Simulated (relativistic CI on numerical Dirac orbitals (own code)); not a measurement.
**Radial parameters of No4+**

Computed by Dirac-Coulomb-Breit CI, separate exchange-only KLI orbitals for each configuration, model QED (radiative potential, 1s self-energy scaled to tabulated hydrogen-like ionisation energies), valence Slater integrals scaled by 0.85, P86 correlation energy added to each configuration (own radial code, finite nucleus).

Slater integrals F^k, G^k are unscaled and averaged over j, outside the closed core [Xe] 4f14 5d10; ζ comes from projecting the Hamiltonian with its Breit term on Σ l·s of the shell.

- 5f¹²6s²6p⁶: F^2(5f,5f) = 101980, F^4(5f,5f) = 66968, F^6(5f,5f) = 49323, ζ(5f) = 5467.2 cm⁻¹; <r>(5f) = 0.9786, <r^2>(5f) = 1.141 (bohr units).
- 5f¹¹6s²6p⁶6d: F^2(5f,5f) = 104550, F^4(5f,5f) = 68859, F^6(5f,5f) = 50794, ζ(5f) = 5717.9, F^2(5f,6d) = 38971, F^4(5f,6d) = 20289, G^1(5f,6d) = 17579, G^3(5f,6d) = 14487, G^5(5f,6d) = 11311, ζ(6d) = 4042.3 cm⁻¹; <r>(5f) = 0.9578, <r^2>(5f) = 1.087, <r>(6d) = 2.011, <r^2>(6d) = 4.562 (bohr units).
- 5f¹⁴6s²6p⁴: F^2(6p,6p) = 72748, ζ(6p) = 100150 cm⁻¹; <r>(6p) = 1.469, <r^2>(6p) = 2.429 (bohr units).

Averages of the first 10 configurations, taken without configuration mixing, which lowers the lowest level and can move excited configurations by several eV; other configurations of the list can lie among them:

```tsv
Configuration	Parity	States	Average energy above the lowest level (eV)
5f¹²6s²6p⁶	even	91	3.0
5f¹¹6s²6p⁶6d	odd	3640	21.4
5f¹⁴6s²6p⁴	even	15	45.1
5f¹¹6s²6p⁶7s	odd	728	23.8
5f¹³6s²6p⁵	even	84	23.4
5f¹²6s²6p⁵6d	odd	5460	39.9
5f¹¹6s²6p⁶7p	even	2184	32.9
5f¹²6s²6p⁵6f	even	7644	61.0
5f¹²6s²6p⁵7s	odd	1092	41.8
5f¹¹6s²6p⁶8s	odd	728	42.4
```

The run behind this took 5.3 s of wall time on one thread (processor not recorded).
